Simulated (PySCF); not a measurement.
Input for PySCF:
```python
from pyscf import gto, scf, dft

mol = gto.Mole()
mol.atom = '''
    C    -1.388738   -1.413229   -0.131221
    Si    0.046516   -0.325780    0.491918
    C     1.736257   -0.955591   -0.123641
    Cl   -0.231410    1.583884   -0.223030
    H    -2.349278   -1.038931    0.209452
    H    -1.287732   -2.437061    0.213961
    H    -1.406361   -1.426368   -1.220183
    H     1.762079   -0.962368   -1.212498
    H     2.547508   -0.321824    0.221330
    H     1.931426   -1.965633    0.221770
'''
mol.basis = 'def2-svp'
mol.charge = 0
mol.spin = 1
mol.verbose = 4
mol.build()

mf = dft.UKS(mol)
mf.xc = 'blyp'
mf = mf.density_fit(auxbasis='def2-universal-jkfit')
mf.kernel()
```

**Question.** What does this run give for the Mulliken (on the basis functions themselves) charges in atom order, number of basis functions, dipole moment, nuclear repulsion energy?

**Answer.** 
The Mulliken (on the basis functions themselves) charges in atom order comes out as C1 -0.15, Si2 0.34, C3 -0.15, Cl4 -0.23, H5 0.03, H6 0.03, H7 0.03, H8 0.03, H9 0.03, H10 0.03 and the number of basis functions is 94. The dipole moment is 1.69 D and the nuclear repulsion energy is 205.9628 Eh.

These values belong to the state on which the SCF converged, which isn't shown to be the lowest.
